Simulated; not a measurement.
Values are calculated unless marked as measured or tabulated.
Es48+, 51 electrons, occupied as [Kr] 4d10 4f5.

Level of theory: scalar-relativistic Kohn-Sham, PBEsol, spin-polarised, spherical densities, finite nucleus; open shells are filled with parallel spins first (spin-orbit coupling, left out, can overturn this in heavy ions); Fermi nuclear charge, rms radius 5.85 fm (estimated from 0.836 A^(1/3) + 0.57 fm) (a radial shooting solver on a logarithmic mesh with Libxc functionals).

Energy parts (hartree):
part                       energy
total                 -32295.4983
kinetic                39538.8355
electron-nucleus      -78797.6500
Hartree                 7405.4254
exchange-correlation    -442.1092

Orbitals (lengths in bohr, moments of r in powers of bohr; r(90%) holds 90 % of the orbital's charge):
orbital	occ.	eigenvalue (hartree)	<1/r>	r(90%)
1s up	1	-5186.262	140.8	0.0228
1s down	1	-5186.262	140.8	0.0228
2s up	1	-1062.535	33.25	0.0802
2s down	1	-1062.520	33.25	0.0802
2p up	3	-873.6527	26.56	0.0799
2p down	3	-873.6373	26.56	0.0799
3s up	1	-332.5627	12.22	0.194
3s down	1	-332.2263	12.23	0.193
3p up	3	-280.8010	10.37	0.205
3p down	3	-280.4346	10.38	0.205
3d up	5	-241.2167	9.526	0.193
3d down	5	-240.9290	9.536	0.193
4s up	1	-139.8353	5.613	0.388
4s down	1	-139.3685	5.603	0.388
4p up	3	-121.8766	4.908	0.418
4p down	3	-121.4528	4.898	0.419
4d up	5	-106.3825	4.509	0.430
4d down	5	-105.9588	4.498	0.431
4f up	5	-92.03282	4.225	0.408
4f down	0	-91.51885	4.218	0.409

The highest occupied level is 4f up at -2504.3 eV. Summed over all electrons, <r^2> = 2.544 bohr^2, which gives a Langevin (diamagnetic) susceptibility term of -2.01 x 10^-6 cm^3/mol. For comparison, the ionisation energy in NIST's Atomic Spectra Database is 2490 eV (theoretical). In exact Kohn-Sham theory the highest level is minus the ionisation energy, but local and semilocal functionals leave it too shallow, through self-interaction and a potential that decays too fast; potentials with the right tail come closer. The spin density at the nucleus is -169.9 e/bohr^3 (1s 0.3, 2s -45.3, 3s -366.0, 4s 241.0). The density falls to 0.001 e/bohr^3 at r = 0.87 bohr. The electron density at the nucleus is 1.252e+07 e/bohr^3 (large components only).

Timing: the calculation behind this took 0.19 s on one thread (processor not recorded).
